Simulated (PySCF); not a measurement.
**Correlation energy of Cd⁺ (cadmium, charge +1)**

[Kr] 4d10 5d1, 2D determinant (an excited configuration). Calculation: PySCF 2.14, in x2c-TZVPPall with one added diffuse shell each of s, p, d, f type (9s7p7d3f1g, 95 functions); scalar relativity by spin-free X2C-1e. Frozen: [Kr]; 11 electrons correlated.

```tsv
level	correlation energy (mhartree)
CCSD	-335.19
(T)	-9.76
CCSD(T)	-344.95
```

Diagnostics: T1 = 0.0097, D1 = 0.0450, largest double amplitude 0.092.

The outer electron is Rydberg-like, and this basis confines it to a smaller radius and binds it less than a complete one would.

Cost of the coupled-cluster step: of the order of 40 core-seconds, for 11 correlated electrons.
